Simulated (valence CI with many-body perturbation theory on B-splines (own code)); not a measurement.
# Energy levels of Db72+

Calculated by configuration interaction combined with many-body perturbation theory (CI+MBPT): five valence electrons over a frozen Dirac-Fock core [Ar] 3d10, radial functions for each j: 11 s, 11 p, 10 d, 8 f, 5 g, 2 h, with the one-electron correlation potential Σ1 (screened to all orders), the two-electron term Σ2, the three-electron term Σ3, Breit, model QED; selected single and double excitations, second order for the rest, scaled by the run's own slope (own B-spline code, finite nucleus).

The last digits are not significant, and no measured levels were compared; by estimate large intervals hold to a few tenths of a per cent, small ones and those within an open d or f shell to about a per cent. Among the levels kept, up to 2200 cm⁻¹ of a level comes from second order outside the variational space, and about a tenth of that is noise between levels of different J, which matters for small intervals.

Levels 46 to 90 of 189, with energies above the lowest level, (4s^2 4p1/2^2 4p3/2) J=3/2. "Leading %" is the weight of the configuration and term that name the level; weights of strongly mixed levels are sums over their largest components and can fall short. In the jj column 3d3/2^4 stands for four electrons in 3d with j = 3/2. Lifetimes count E1, E2, E3, M1 and M2 decay at the calculated energies, and are blank where another channel may lead or the interval is too uncertain; long ones can be off by a factor of two.

```
No.  Configuration  Term     J  E (eV)  Leading %                      Leading jj  Lifetime
 46       4s²4p4d²   ⁴G°   7/2  1310.4         44   4s^2 4p1/2 4d3/2 4d5/2 (86 %)   1.14 ps
 47       4s²4p4d²   ²D°   5/2  1313.3         21   4s^2 4p1/2 4d3/2 4d5/2 (88 %)    554 fs
 48       4s²4p4d²   ²H°   9/2  1314.1         44   4s^2 4p1/2 4d3/2 4d5/2 (77 %)   2.46 ps
 49       4s²4p4d²   ⁴D°   3/2  1318.5         40   4s^2 4p1/2 4d3/2 4d5/2 (95 %)    519 fs
 50       4s²4p4d²   ⁴P°   1/2  1320.9         49   4s^2 4p1/2 4d3/2 4d5/2 (99 %)    529 fs
 51       4s²4p²4f   ⁴G°   5/2  1336.7         39   4s^2 4p1/2 4p3/2 4f5/2 (84 %)    434 fs
 52       4s²4p²4f   ⁴G°   7/2  1336.8         40   4s^2 4p1/2 4p3/2 4f5/2 (80 %)    251 fs
 53       4s²4p²4f   ²G°   7/2  1338.0         26   4s^2 4p1/2 4p3/2 4f5/2 (55 %)   70.7 fs
 54       4s²4p²4f   ⁴F°   3/2  1339.5         71   4s^2 4p1/2 4p3/2 4f5/2 (97 %)    648 fs
 55       4s²4p²4f   ²F°   5/2  1340.7         32   4s^2 4p1/2 4p3/2 4f5/2 (55 %)   70.5 fs
 56       4s²4p²4f   ²D°   3/2  1351.6         22   4s^2 4p1/2 4d3/2 4d5/2 (56 %)   53.0 fs
 57       4s²4p²4f   ²H°   9/2  1353.1         39   4s^2 4p1/2 4p3/2 4f5/2 (73 %)    387 fs
 58       4s²4p²4f   ²F°   5/2  1355.0         25   4s^2 4p1/2 4p3/2 4f5/2 (48 %)   58.6 fs
 59       4s²4p²4f   ²P°   1/2  1357.1         64   4s^2 4p1/2 4p3/2 4f5/2 (99 %)    853 fs
 60       4s²4p²4f   ²D°   3/2  1357.3         30   4s^2 4p1/2 4p3/2 4f5/2 (58 %)   75.2 fs
 61       4s²4p²4f   ⁴D°   7/2  1363.8         20   4s^2 4p1/2 4p3/2 4f5/2 (39 %)   78.2 fs
 62       4s4p²4d²    ⁴F   3/2  1370.8         44       4s 4p1/2^2 4d3/2^2 (99 %)   4.28 ps
 63       4s²4p²4f   ⁴F°   9/2  1377.8         44   4s^2 4p1/2 4p3/2 4f7/2 (98 %)   1.23 ps
 64       4s4p²4d²    ⁴F   5/2  1380.0         22       4s 4p1/2^2 4d3/2^2 (98 %)   3.87 ps
 65       4s²4p²4f   ²G°   7/2  1380.6         40   4s^2 4p1/2 4p3/2 4f7/2 (81 %)    365 fs
 66       4s²4p²4f   ²D°   5/2  1381.2         45   4s^2 4p1/2 4p3/2 4f7/2 (98 %)   1.36 ps
 67       4s²4p²4f   ²H°  11/2  1384.7         65  4s^2 4p1/2 4p3/2 4f7/2 (100 %)   1.49 ps
 68       4s²4p²4f   ²F°   7/2  1384.9         70   4s^2 4p1/2 4p3/2 4f7/2 (91 %)   1.10 ps
 69       4s²4p²4f   ²G°   9/2  1386.3         66   4s^2 4p1/2 4p3/2 4f7/2 (90 %)   1.52 ps
 70       4s4p²4d²    ⁴P   1/2  1392.1         43       4s 4p1/2^2 4d3/2^2 (98 %)   3.60 ps
 71       4s²4p²4f   ²F°   5/2  1394.9         48   4s^2 4p1/2 4p3/2 4f7/2 (96 %)    945 fs
 72       4s²4p²4f   ²P°   3/2  1396.8         52   4s^2 4p1/2 4p3/2 4f7/2 (95 %)   1.25 ps
 73       4s²4p4d²   ⁴D°   7/2  1458.1         36       4s^2 4p1/2 4d5/2^2 (92 %)    254 fs
 74       4s²4p4d²   ²G°   9/2  1460.4         35       4s^2 4p1/2 4d5/2^2 (95 %)    307 fs
 75       4s²4p4d²   ²P°   3/2  1462.0         29       4s^2 4p1/2 4d5/2^2 (96 %)    283 fs
 76       4s²4p4d²   ²F°   5/2  1463.4         39       4s^2 4p1/2 4d5/2^2 (97 %)    313 fs
 77          4s4p⁴    ⁴P   3/2  1474.7         79         4s 4p1/2 4p3/2^3 (95 %)    116 fs
 78       4s²4p4d²   ²P°   1/2  1476.8         69       4s^2 4p1/2 4d5/2^2 (98 %)    300 fs
 79          4s4p⁴    ²D   5/2  1489.3         64         4s 4p1/2 4p3/2^3 (93 %)    112 fs
 80       4s4p²4d²    ⁴F   7/2  1500.8         24   4s 4p1/2^2 4d3/2 4d5/2 (85 %)   1.11 ps
 81       4s4p²4d²    ⁴F   5/2  1503.7         21   4s 4p1/2^2 4d3/2 4d5/2 (89 %)    759 fs
 82       4s4p²4d²    ²G   9/2  1506.6         18   4s 4p1/2^2 4d3/2 4d5/2 (71 %)   2.46 ps
 83          4s4p⁴    ²P   3/2  1507.5         29         4s 4p1/2 4p3/2^3 (61 %)   69.7 fs
 84          4s4p⁴    ²P   1/2  1507.6         60         4s 4p1/2 4p3/2^3 (92 %)   48.8 fs
 85       4s4p²4d²    ⁴P   3/2  1509.1         19   4s 4p1/2^2 4d3/2 4d5/2 (69 %)    138 fs
 86       4s4p²4d²    ²G   7/2  1515.6         16   4s 4p1/2^2 4d3/2 4d5/2 (79 %)    538 fs
 87       4s4p²4d²    ²F   5/2  1519.4         25   4s 4p1/2^2 4d3/2 4d5/2 (91 %)    533 fs
 88       4s4p²4d²    ²P   3/2  1522.1         11   4s 4p1/2^2 4d3/2 4d5/2 (70 %)    527 fs
 89        4s4p³4f    ⁴F   7/2  1527.3         25   4s 4p1/2^2 4p3/2 4f5/2 (84 %)    427 fs
 90        4s4p³4f    ⁴F   5/2  1528.2         26   4s 4p1/2^2 4p3/2 4f5/2 (85 %)    453 fs
```

Where two levels of one J and parity lie close, their mixing, g and order are uncertain.

Cost: the run behind this took 5.2 min on one thread of Intel Xeon Platinum 8488C (Sapphire Rapids). The host was shared with other jobs.
